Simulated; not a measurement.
Pu I, configuration [Rn] 5f6 7s2.

All-electron calculation, non-relativistic Kohn-Sham, exchange-only B88, spin-polarised, spherical densities, point nucleus; open shells are filled with parallel spins first (spin-orbit coupling, left out, can overturn this in heavy ions); relativity is left out, which matters for an element this heavy. Program: a radial shooting solver on a logarithmic mesh with Libxc functionals.

Energy parts (hartree):
| part | energy |
|---|---|
| total | -27008.9629 |
| kinetic | 27008.9629 |
| electron-nucleus | -64092.0284 |
| Hartree | 10521.1440 |
| exchange | -447.0415 |

Orbitals (lengths in bohr, moments of r in powers of bohr):
[
 {"orbital": "1s up", "occ.": "1", "eigenvalue (hartree)": "-3860.517", "<r^4>": "3.005e-07", "<1/r>": "93.44"},
 {"orbital": "1s down", "occ.": "1", "eigenvalue (hartree)": "-3860.517", "<r^4>": "3.005e-07", "<1/r>": "93.44"},
 {"orbital": "2s up", "occ.": "1", "eigenvalue (hartree)": "-672.2608", "<r^4>": "0.00004686", "<1/r>": "22.18"},
 {"orbital": "2s down", "occ.": "1", "eigenvalue (hartree)": "-672.2589", "<r^4>": "0.00004686", "<1/r>": "22.18"},
 {"orbital": "2p up", "occ.": "3", "eigenvalue (hartree)": "-650.9098", "<r^4>": "0.00002900", "<1/r>": "22.23"},
 {"orbital": "2p down", "occ.": "3", "eigenvalue (hartree)": "-650.9088", "<r^4>": "0.00002900", "<1/r>": "22.23"},
 {"orbital": "3s up", "occ.": "1", "eigenvalue (hartree)": "-170.3987", "<r^4>": "0.001498", "<1/r>": "8.748"},
 {"orbital": "3s down", "occ.": "1", "eigenvalue (hartree)": "-170.3667", "<r^4>": "0.001498", "<1/r>": "8.748"},
 {"orbital": "3p up", "occ.": "3", "eigenvalue (hartree)": "-159.9016", "<r^4>": "0.001296", "<1/r>": "8.715"},
 {"orbital": "3p down", "occ.": "3", "eigenvalue (hartree)": "-159.8723", "<r^4>": "0.001296", "<1/r>": "8.715"},
 {"orbital": "3d up", "occ.": "5", "eigenvalue (hartree)": "-140.2800", "<r^4>": "0.0008235", "<1/r>": "8.668"},
 {"orbital": "3d down", "occ.": "5", "eigenvalue (hartree)": "-140.2587", "<r^4>": "0.0008233", "<1/r>": "8.669"},
 {"orbital": "4s up", "occ.": "1", "eigenvalue (hartree)": "-43.25877", "<r^4>": "0.02857", "<1/r>": "3.977"},
 {"orbital": "4s down", "occ.": "1", "eigenvalue (hartree)": "-43.24639", "<r^4>": "0.02854", "<1/r>": "3.977"},
 {"orbital": "4p up", "occ.": "3", "eigenvalue (hartree)": "-38.37857", "<r^4>": "0.02926", "<1/r>": "3.902"},
 {"orbital": "4p down", "occ.": "3", "eigenvalue (hartree)": "-38.36529", "<r^4>": "0.02922", "<1/r>": "3.902"},
 {"orbital": "4d up", "occ.": "5", "eigenvalue (hartree)": "-29.26824", "<r^4>": "0.03010", "<1/r>": "3.755"},
 {"orbital": "4d down", "occ.": "5", "eigenvalue (hartree)": "-29.25219", "<r^4>": "0.03004", "<1/r>": "3.755"},
 {"orbital": "4f up", "occ.": "7", "eigenvalue (hartree)": "-16.61942", "<r^4>": "0.02993", "<1/r>": "3.526"},
 {"orbital": "4f down", "occ.": "7", "eigenvalue (hartree)": "-16.59402", "<r^4>": "0.02981", "<1/r>": "3.526"},
 {"orbital": "5s up", "occ.": "1", "eigenvalue (hartree)": "-9.33120", "<r^4>": "0.4981", "<1/r>": "1.854"},
 {"orbital": "5s down", "occ.": "1", "eigenvalue (hartree)": "-9.21037", "<r^4>": "0.4924", "<1/r>": "1.861"},
 {"orbital": "5p up", "occ.": "3", "eigenvalue (hartree)": "-7.42265", "<r^4>": "0.6018", "<1/r>": "1.764"},
 {"orbital": "5p down", "occ.": "3", "eigenvalue (hartree)": "-7.29468", "<r^4>": "0.5946", "<1/r>": "1.772"},
 {"orbital": "5d up", "occ.": "5", "eigenvalue (hartree)": "-4.07928", "<r^4>": "0.9841", "<1/r>": "1.562"},
 {"orbital": "5d down", "occ.": "5", "eigenvalue (hartree)": "-3.93720", "<r^4>": "0.9755", "<1/r>": "1.569"},
 {"orbital": "5f up", "occ.": "6", "eigenvalue (hartree)": "-0.31801", "<r^4>": "7.718", "<1/r>": "1.069"},
 {"orbital": "5f down", "occ.": "0", "eigenvalue (hartree)": "-0.17695", "<r^4>": "11.55", "<1/r>": "1.042"},
 {"orbital": "6s up", "occ.": "1", "eigenvalue (hartree)": "-1.29308", "<r^4>": "13.36", "<1/r>": "0.7824"},
 {"orbital": "6s down", "occ.": "1", "eigenvalue (hartree)": "-1.18541", "<r^4>": "14.64", "<1/r>": "0.7642"},
 {"orbital": "6p up", "occ.": "3", "eigenvalue (hartree)": "-0.77063", "<r^4>": "23.41", "<1/r>": "0.6868"},
 {"orbital": "6p down", "occ.": "3", "eigenvalue (hartree)": "-0.68517", "<r^4>": "26.86", "<1/r>": "0.6639"},
 {"orbital": "7s up", "occ.": "1", "eigenvalue (hartree)": "-0.10065", "<r^4>": "1138", "<1/r>": "0.2550"},
 {"orbital": "7s down", "occ.": "1", "eigenvalue (hartree)": "-0.09304", "<r^4>": "1362", "<1/r>": "0.2437"}
]

The highest occupied level is 7s down at -2.532 eV. The configuration is held as typed, so some empty levels lie below it. The density falls to 0.001 e/bohr^3 at r = 5.52 bohr.

Cost: the calculation behind this took 0.28 s of wall time on one thread (processor not recorded).
